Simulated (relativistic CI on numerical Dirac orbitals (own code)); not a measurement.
# No LVI: sensitivity of the levels to the model

Base calculation: Dirac-Coulomb-Breit CI, separate exchange-only KLI orbitals for each configuration, model QED (radiative potential, 1s self-energy scaled to tabulated hydrogen-like ionisation energies), unscaled Slater integrals.

CI space (outside the closed core [Ar] 3d10): 4s2 4p6 4d10 4f, 4s2 4p6 4d9 4f2, 4s2 4p5 4d10 4f2, 4s2 4p6 4d10 5s, 4s2 4p6 4d10 5p, 4s 4p6 4d10 4f2, 4s2 4p6 4d9 4f 5s, 4s2 4p6 4d10 5d, 4s2 4p6 4d9 4f 5p, 4s2 4p6 4d10 5f, 4s2 4p6 4d10 5g, 4s2 4p5 4d10 4f 5s, 4s2 4p6 4d10 6s, 4s2 4p6 4d9 4f 5f, 4s2 4p6 4d10 6p, 4s2 4p6 4d10 6d, 4s2 4p6 4d10 6f, 4s 4p6 4d10 5s2, 4s2 4p6 4d10 7s, 4s2 4p6 4d10 7p, 4s 4p6 4d10 4f 5p, 4s 4p6 4d10 5p2, 4s2 4p6 4d10 8s, 4p6 4d10 4f3, 4p6 4d9 4f4, 4p5 4d10 4f4, 4p6 4d9 4f3 5s. Double excitations out of closed p, d and f shells are left out; levels of such configurations are missing from the list, as are those of other unlisted configurations, and high levels can miss mixing partners. These lack a partner that the ground configuration has and come out too high: 4s2 4p6 4d9 4f 5p, 4s2 4p5 4d10 4f 5s, 4s2 4p6 4d9 4f 5f.

The lowest level and the first level of each name with at least 55 % of one term (blank where a level has no safe partner in the second run):

| Level | Base (eV) | Shift (eV) |
| --- | --- | --- |
| 4s2 4p6 4d10 4f 2F°_5/2 | 0.000 | 0.000 |
| 4s2 4p6 4d10 4f 2F°_7/2 | 27.850 | -0.002 |
| 4s2 4p6 4d9 4f2 4F_3/2 | 333.901 | +0.056 |
| 4s2 4p6 4d9 4f2 4P_1/2 | 350.948 | +0.158 |
| 4s2 4p6 4d9 4f2 4K_15/2 | 363.962 | -0.012 |
| 4s2 4p6 4d9 4f2 2L_17/2 | 370.621 | -0.003 |
| 4s2 4p6 4d9 4f2 2D_3/2 | 372.094 | +0.076 |
| 4s2 4p6 4d9 4f2 2I_13/2 | 385.051 | +0.092 |
| 4s2 4p6 4d9 4f2 4K_17/2 | 391.866 | -0.009 |
| 4s2 4p6 4d9 4f2 2F_7/2 | 394.646 | +0.020 |

At this charge energies of transitions that change n are usually good to better than 1 %, and those within a shell (Δn = 0) to a few per cent.

One thing was changed in a second run, which moved the levels as shown. Which?
A. Breit term removed
B. QED terms removed
C. only the first 3 configurations

C. Only the first 3 configurations. With fewer configurations the levels that remain lose their mixing partners.

LS names give the leading component of a level, which can be under half, so a name can repeat, a term be missing and a line seem to break the LS rules.

Cost: of two timed runs behind this, the shorter took 0.25 s of wall time and the longer 3.7 s, on one thread of Arm Neoverse V1. The hosts were shared, so the times are rough.
